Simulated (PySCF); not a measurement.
Mean polarisability (bohr³) of eight boron compounds: PBE beside M06-2X, computed with PySCF for isolated molecules in the bases named; differences from unrounded values. The eight are the first of their class met in an unordered collection, after screening for sound electronic states; none was chosen by its value. Each molecule has one DFT geometry for both levels.

| molecule | basis | M06-2X | PBE | difference |
|---|---|---|---|---|
| boron monoxide dimer (B₂O₂), SMILES O=BB=O | def2-TZVPD | 29.3 | 31.6 | 2.3 |
| BCl3, SMILES ClB(Cl)Cl | def2-TZVPD | 55.5 | 58.5 | 3.0 |
| C₄H₈BN, SMILES B1(C)C=N[C@H]1C | def2-TZVP | 65.0 | 68.3 | 3.2 |
| C2BFN2O2, SMILES C(=NB(F)N=C=O)=O | def2-TZVP | 53.3 | 57.2 | 3.9 |
| C3H5BFN, SMILES NB1C=C[C@@H]1F | def2-TZVP | 54.1 | 57.0 | 2.8 |
| C4H8BN, SMILES CC1=CCB1N | def2-TZVP | 67.6 | 71.2 | 3.6 |
| C2H6BFO2, SMILES FCB(OC)O | def2-TZVP | 45.6 | 48.8 | 3.1 |
| C4H7BN2, SMILES CB1C=NCN=C1 | def2-TZVP | 71.9 | 76.0 | 4.1 |

PBE lies below M06-2X in 0 and above it in 8 of the eight; the mean signed difference is 3.2 and the largest 4.1 bohr³.
